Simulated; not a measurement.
Be(CN)2 (BeC2N2), relaxed as a singlet with RKS B3LYP-D4/def2-TZVP, starting from the GFN2-xTB geometry. Force threshold 0.02 eV/Å.

Start:

| atom | x (Å) | y (Å) | z (Å) |
| --- | --- | --- | --- |
| Be1 | 0.006 | -0.004 | 0.020 |
| C2 | -1.613 | -0.164 | 0.430 |
| N3 | -2.725 | -0.266 | 0.705 |
| C4 | 1.616 | 0.160 | -0.422 |
| N5 | 2.717 | 0.274 | -0.733 |

| step | energy (eV) | largest force component (eV/Å) | SCF passes |
| --- | --- | --- | --- |
| 1 | -5457.0295 | 1.189 | 17 |
| 2 | -5457.0517 | 0.177 | 21 |
| 3 | -5457.0539 | 0.007 | 22 |

Force components are those of the run's own axes.

End:

```tsv
atom	x (Å)	y (Å)	z (Å)
Be1	0.002	-0.002	0.008
C2	-1.581	-0.160	0.420
N3	-2.694	-0.266	0.705
C4	1.582	0.157	-0.415
N5	2.691	0.270	-0.718
```

By distances, no bond broke or formed. The bond that changes most is Be1–C2, from 1.68 to 1.64 Å (atoms count from 1).

No frequencies were taken in this run, so the end may be a saddle point.

It took 2.3 s on 4 threads of Arm Neoverse V1 on a shared host.
